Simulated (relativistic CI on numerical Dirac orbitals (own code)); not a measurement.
**No4+: 5f valence photoemission**

Computed with this model: Dirac-Coulomb-Breit CI, orbitals from a KLI potential per configuration, model QED, multiplet model of photoemission in the sudden approximation, unscaled Slater integrals; configurations [Rn] 5f12 → [Rn] 5f11; 80 K; Lorentzian 0.28 eV and Gaussian 0.3 eV FWHM. Energies are those of the free ion, without screening or charge transfer. The energies are binding energies and can lie tens of eV above those of solids. S is read from ⟨S²⟩ = S(S + 1).

Field parameters in Wybourne normalisation; cubic f-shell fields have B⁴₄ = √(5/14) B⁴₀ and B⁶₄ = −√(7/2) B⁶₀. The field is a parameter set, without covalency.

Computed curve for D4h, B20 = 4890, B40 = 7510, B44 = 1770, B60 = 780, B64 = -1030 cm⁻¹, scaled to 100 at the maximum (points under 2 are left out and the grid is thinned):

```json
{"Energy (eV)": "55.6", "Intensity": "2.2"}
{"Energy (eV)": "55.8", "Intensity": "2.9"}
{"Energy (eV)": "55.9", "Intensity": "3.4"}
{"Energy (eV)": "56.1", "Intensity": "5.1"}
{"Energy (eV)": "56.3", "Intensity": "8.6"}
{"Energy (eV)": "56.5", "Intensity": "18.7"}
{"Energy (eV)": "56.6", "Intensity": "31.1"}
{"Energy (eV)": "56.8", "Intensity": "79.9"}
{"Energy (eV)": "57.0", "Intensity": "98.2"}
{"Energy (eV)": "57.1", "Intensity": "76.8"}
{"Energy (eV)": "57.3", "Intensity": "31.8"}
{"Energy (eV)": "57.5", "Intensity": "14.1"}
{"Energy (eV)": "57.7", "Intensity": "9.2"}
{"Energy (eV)": "57.8", "Intensity": "8.6"}
{"Energy (eV)": "58.0", "Intensity": "10.0"}
{"Energy (eV)": "58.2", "Intensity": "18.0"}
{"Energy (eV)": "58.3", "Intensity": "26.9"}
{"Energy (eV)": "58.5", "Intensity": "50.0"}
{"Energy (eV)": "58.7", "Intensity": "65.8"}
{"Energy (eV)": "58.9", "Intensity": "72.7"}
{"Energy (eV)": "59.0", "Intensity": "67.3"}
{"Energy (eV)": "59.2", "Intensity": "40.8"}
{"Energy (eV)": "59.4", "Intensity": "19.4"}
{"Energy (eV)": "59.5", "Intensity": "14.2"}
{"Energy (eV)": "59.7", "Intensity": "9.4"}
{"Energy (eV)": "59.9", "Intensity": "9.1"}
{"Energy (eV)": "60.1", "Intensity": "13.7"}
{"Energy (eV)": "60.2", "Intensity": "18.1"}
{"Energy (eV)": "60.4", "Intensity": "31.2"}
{"Energy (eV)": "60.6", "Intensity": "48.0"}
{"Energy (eV)": "60.7", "Intensity": "50.1"}
{"Energy (eV)": "60.9", "Intensity": "39.9"}
{"Energy (eV)": "61.1", "Intensity": "41.0"}
{"Energy (eV)": "61.2", "Intensity": "51.0"}
{"Energy (eV)": "61.4", "Intensity": "67.2"}
{"Energy (eV)": "61.6", "Intensity": "56.8"}
{"Energy (eV)": "61.8", "Intensity": "37.4"}
{"Energy (eV)": "61.9", "Intensity": "28.8"}
{"Energy (eV)": "62.1", "Intensity": "22.5"}
{"Energy (eV)": "62.3", "Intensity": "25.7"}
{"Energy (eV)": "62.4", "Intensity": "27.1"}
{"Energy (eV)": "62.6", "Intensity": "25.8"}
{"Energy (eV)": "62.8", "Intensity": "23.7"}
{"Energy (eV)": "63.0", "Intensity": "34.8"}
{"Energy (eV)": "63.1", "Intensity": "45.8"}
{"Energy (eV)": "63.3", "Intensity": "55.8"}
{"Energy (eV)": "63.5", "Intensity": "37.9"}
{"Energy (eV)": "63.6", "Intensity": "27.1"}
{"Energy (eV)": "63.8", "Intensity": "12.6"}
{"Energy (eV)": "64.0", "Intensity": "6.9"}
{"Energy (eV)": "64.2", "Intensity": "4.8"}
{"Energy (eV)": "64.3", "Intensity": "4.5"}
{"Energy (eV)": "64.5", "Intensity": "4.4"}
{"Energy (eV)": "64.7", "Intensity": "3.3"}
{"Energy (eV)": "64.8", "Intensity": "2.7"}
{"Energy (eV)": "65.6", "Intensity": "2.1"}
{"Energy (eV)": "65.8", "Intensity": "2.9"}
{"Energy (eV)": "66.0", "Intensity": "4.4"}
{"Energy (eV)": "66.1", "Intensity": "4.4"}
{"Energy (eV)": "66.3", "Intensity": "2.8"}
```

The ground state has S = 0.97, and the centroid lies at 60.10 eV.
